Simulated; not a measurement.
Question: These are the eigenvalues of the occupied orbitals of an atom or ion with whole-number occupations (hartree). All-electron calculation, scalar-relativistic Kohn-Sham, SCAN, spin-polarised, spherical densities, finite nucleus; meta-GGA in the generalised Kohn-Sham scheme; Fermi nuclear charge, rms radius of each element as measured or else 0.836 A^(1/3) + 0.57 fm. Program: a radial shooting solver on a logarithmic mesh with Libxc functionals.

| orbital | eigenvalue |
|---|---|
| 1s up | -4268.629 |
| 1s down | -4268.625 |
| 2s up | -802.8085 |
| 2s down | -802.8057 |
| 2p up | -667.9403 |
| 2p down | -667.9361 |
| 3s up | -206.3498 |
| 3s down | -206.3464 |
| 3p up | -168.7435 |
| 3p down | -168.7397 |
| 3d up | -135.9244 |
| 3d down | -135.9201 |
| 4s up | -55.89805 |
| 4s down | -55.89389 |
| 4p up | -43.55946 |
| 4p down | -43.55574 |
| 4d up | -31.05603 |
| 4d down | -31.05070 |
| 4f up | -17.85774 |
| 4f down | -17.85060 |
| 5s up | -15.51591 |
| 5s down | -15.51512 |
| 5p down | -11.68556 |
| 5p up | -11.68329 |
| 5d up | -7.57494 |
| 5d down | -7.56456 |
| 6s up | -5.35322 |
| 6s down | -5.23761 |
| 6p up | -4.23428 |
| 6p down | -4.12167 |

Which element is it, and in what charge state? The configuration may be excited. Open shells, if any, are filled with parallel spins first.

Answer: Z = 92, uranium, charge +8: U8+ in [Hg] 6p4. The list shows which subshells hold electrons but not how many an open one holds; the 1s level, -4268.6 hartree, gives Z - s = 92.4 by -(Z - s)^2/2, which with screening and relativity narrows Z to a few neighbours, and the depths of the outer levels then fix element, charge and occupations together.

Run time: the calculation behind this took 0.45 s of wall time on one thread (processor not recorded).
